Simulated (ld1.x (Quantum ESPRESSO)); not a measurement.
# uranium, TM: configuration errors across variants

ld1.x (Quantum ESPRESSO) 7.5 input, shortened:

```
&input
   title='U', zed=92., rel=1, dft='PBESOL', iswitch=3,
   config='[Rn] 5f3 6d1 7s2 7p0'
 /
 &inputp
   pseudotype=2, tm=.true., lloc=0,
   nlcc=.true., new_core_ps=.true.
 /
4
6P  2  1   6.00   0.00  1.75  1.75  0.0
6D  3  2   1.00   0.00  2.35  2.35  0.0
5F  4  3   3.00   0.00  1.95  1.95  0.0
7S  1  0   2.00   0.00  3.35  3.35  0.0
 &test
   configts(1)='5f3 6p6 6d1 7s2 7p0'
 /
```

All-electron excitation energies from the reference (eV): (1) 5f3 6p6 6d1 7s1 7p0 6.745; (2) 5f3 6p6 6d1 7s0 7p0 18.778; (3) 5f3 6p6 6d0 7s0 7p0 36.891; (4) 5f4 6p6 6d0 7s1 7p0 6.129; (5) 5f3 6p6 6d1 7s0 7p1 10.786; (6) 5f2 6p6 6d2 7s2 7p0 2.155; (7) 5f3 6p6 6d1 7s1 7p1 3.229.

The default core radius of the base comes out at 1.21 bohr.

4 further variants failed, have other tests or another functional or relativity, and are left out.

A true bound ghost makes a file unfit for plane-wave use even where its test errors are small: the radial tests pick states by their node count and pass the ghost by. Where a test does run into it, the solver fails or the error is huge.

Errors AE − PS in meV (a dash: test not solved or not reliable):

| change | (1) | (2) | (3) | (4) | (5) | (6) | (7) | bound ghosts |
| --- | --- | --- | --- | --- | --- | --- | --- | --- |
| base | -7.6 | -39 | -58 | -382 | -499 | -229 | -282 | none |
| wave 6p (bound): rc 1.75 bohr becomes 6p (bound): rc 1.84 bohr | -7.6 | -39 | -58 | -381 | -499 | -228 | -282 | none |
| all radii but the core radius scaled by about 1.13 (s 3.78, p 1.96, d 2.64, f 2.20 bohr) | -7.3 | -40 | -64 | -330 | -495 | -160 | -279 | none |
| wave 5f (bound): rc 1.95 bohr becomes 5f (bound): rc 2.04 bohr | -7.6 | -39 | -58 | -372 | -499 | -216 | -282 | none |
| wave 7s (bound): rc 3.35 bohr becomes 7s (bound): rc 4.22 bohr | -6.4 | -47 | -104 | -364 | -489 | -209 | -268 | none |
| core correction Bessel-smoothed model core inside 0.98 bohr | -7.6 | -39 | -58 | -382 | -499 | -229 | -282 | none |
| wave 6d (bound): rc 2.35 bohr becomes 6d (bound): rc 3.60 bohr | -7.7 | -40 | -59 | -371 | -499 | -212 | -282 | none |

Task: Give the same row for: local potential the d channel.

Result: +24, -33, -31, –, -4.1, –, +12; bound ghosts: s. Not counted: 5f4 6p6 6d0 7s1 7p0 (solver errors, printed error +5.3 eV); 5f2 6p6 6d2 7s2 7p0 (solver errors, printed error -917 eV).

Cost: 8 timed runs behind this needed 2 to 2.9 s of wall time each (median 2 s), on one thread (processor not recorded).
